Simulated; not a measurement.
Values are calculated unless marked as measured or tabulated.
Ge9+, configuration [Ne] 3s1 3p6 3d6 (not the ground configuration). Code: a radial shooting solver on a logarithmic mesh with Libxc functionals. Model: scalar-relativistic Kohn-Sham, PBE, spin-polarised, spherical densities, finite nucleus; open shells are filled with parallel spins first; Fermi nuclear charge, rms radius 4.0742 fm.

Unscreened Slater integrals over Kohn-Sham orbitals (eV). They are taken over the spin-up orbitals.

| integral | value |
|---|---|
| F0(3d,3d) | 42.216 |
| F2(3d,3d) | 20.857 |
| F4(3d,3d) | 13.267 |
| F0(3d,3p) | 41.396 |
| F2(3d,3p) | 20.193 |
| G1(3d,3p) | 23.912 |
| G3(3d,3p) | 15.132 |
| F0(3d,3s) | 41.575 |
| G2(3d,3s) | 18.345 |
| F0(3d,2p) | 55.815 |
| F2(3d,2p) | 13.283 |
| G1(3d,2p) | 10.870 |
| G3(3d,2p) | 6.2044 |
| F0(3p,3p) | 41.093 |
| F2(3p,3p) | 20.771 |
| F0(3p,3s) | 41.237 |
| G1(3p,3s) | 27.324 |
| F0(3p,2p) | 55.238 |
| F2(3p,2p) | 11.992 |
| G0(3p,2p) | 4.7115 |
| G2(3p,2p) | 5.0147 |
| F0(3s,3s) | 41.434 |
| F0(3s,2p) | 54.823 |
| G1(3s,2p) | 4.8491 |
| F0(2p,2p) | 135.24 |
| F2(2p,2p) | 63.893 |

Derived for the open shells (J is the average intra-shell exchange parameter used in DFT+U). 3d: Racah B = F2/49 - 5 F4/441 = 0.2752 eV, C = 35 F4/441 = 1.053 eV, C/B = 3.83, F4/F2 = 0.636, J = (F2 + F4)/14 = 2.437 eV.

The run behind this took 0.19 s of wall time on one thread (processor not recorded).
